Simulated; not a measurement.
A set of 12 reactions (hydrolysis), with CCSD(T)/CBS values in kJ/mol:

```csv
reaction,ΔE
`C[Si](O)(Cl)Cl` + H₂O → `O[Si](O)(Cl)Cl` + CH₄,-95.9
`CBCCCl` + H₂O → `CBO` + `CCCl`,-140.2
`Cl[SiH2]CBr` + H₂O → `O[SiH2]CBr` + HCl,5.2
`[SiH3][B](Cl)[GaH2]` + H₂O → `O[B](Cl)[GaH2]` + SiH₄,-154.8
`C[O][Al]([F])[SiH3]` + H₂O → `C[O][Al]([OH])[F]` + SiH₄,-121.9
`CC(Cl)[SiH2]Cl` + H₂O → `OC(Cl)[SiH2]Cl` + CH₄,49.7
`C#[C][In]([CH3])[CH3]` + H₂O → `[CH3][In]([CH3])[OH]` + `C#C`,-8.7
`CBCCCl` + H₂O → `OBCCCl` + CH₄,-141.4
`C[O][SbH][CH3]` + H₂O → `[CH3][SbH][OH]` + CH₃OH,1.6
`BB(N)S[SiH3]` + H₂O → `BB(N)O` + `[SiH3]S`,-40.0
`O=COCCO` + H₂O → `O=COCO` + CH₃OH,38.3
`F[SiH2]S[SiH](F)F` + H₂O → `O[SiH2]S[SiH](F)F` + H–F,37.6
```

Isolated molecules relaxed with PBE0-D4/def2-TZVP; ΔE leaves out vibrations. CBS: MP2 limit from def2 TZ/QZ plus the TZ coupled-cluster correction, frozen cores. This one scheme is used for every species. DFT in def2-TZVPP. B3LYP here is the variant with VWN-RPA as its local correlation; programs differ in this. def2 core potentials past Kr. For Br, Ga, In, Sb outer-core shells are correlated without core-valence functions, which leaves a few kJ/mol of doubt a bond. Scalar relativity is left out up to krypton. Each species was taken in one conformer, which may not be the lowest. Close contacts that the SMILES don't draw, and that count in the energies: S···B 2.23 Å in `BB(N)S[SiH3]`.

(1) Give the mean, mean absolute and largest difference (level minus CCSD(T)/CBS, kJ/mol) for: PBE-D4, r2SCAN-D4, B3LYP-D4, ωB97X-V, ωB97M-V, r2SCAN, B3LYP, HF/def2-TZVPP, MP2/def2-TZVPP, SCS-MP2/def2-TZVPP, CCSD/def2-TZVPP, HF/def2-QZVPP, MP2/def2-QZVPP, HF/CBS(def2). (An estimate is asked.)

The largest T1 diagnostic in the set is 0.015, for `O=COCO` (customary mark 0.02).

CCSD(T)/CBS is a level of theory with its own doubt, and the functionals carry their triple-zeta basis error, so these figures describe this set and don't rank the functionals.

## Answers

(1) Computed: 
| level | mean | mean absolute | largest |
| --- | --- | --- | --- |
| PBE-D4 | 1.3 | 8.1 | 21.6 |
| r2SCAN-D4 | -4.5 | 6.2 | -17.4 |
| B3LYP-D4 | -6.1 | 6.3 | -16.1 |
| ωB97X-V | -5.1 | 5.4 | -12.0 |
| ωB97M-V | -4.7 | 5.0 | -13.7 |
| r2SCAN | -5.4 | 6.7 | -18.3 |
| B3LYP | -10.7 | 11.4 | -21.6 |
| HF/def2-TZVPP | -16.3 | 18.6 | -65.0 |
| MP2/def2-TZVPP | -1.9 | 5.0 | -12.6 |
| SCS-MP2/def2-TZVPP | -5.8 | 6.7 | -15.6 |
| CCSD/def2-TZVPP | -4.8 | 6.0 | -16.7 |
| HF/def2-QZVPP | -16.2 | 18.6 | -65.8 |
| MP2/def2-QZVPP | 0.1 | 4.2 | -10.9 |
| HF/CBS(def2) | -16.1 | 18.5 | -65.9 |

Wall-clock times of runs on species here (2 to 13 atoms): PBE-D4/def2-TZVPP single point (32 runs), 0.2 to 5 s each; B3LYP-D4/def2-TZVPP single point (32 runs), 0.25 to 8.5 s each; wB97X-V/def2-TZVPP single point (32 runs), 0.4 to 14 s each; wB97M-V/def2-TZVPP single point (32 runs), 0.55 to 20 s each; PBE0-D4/def2-TZVP relaxation (32 runs), 0.65 s to 2.4 min each; PBE0-D4/def2-TZVP vibrational analysis (30 runs), 0.8 s to 4.2 min each. They ran on 2 to 4 threads of various Arm Neoverse and Intel Xeon processors (where recorded). Some hosts were shared, so the times are rough. The program was a development build.
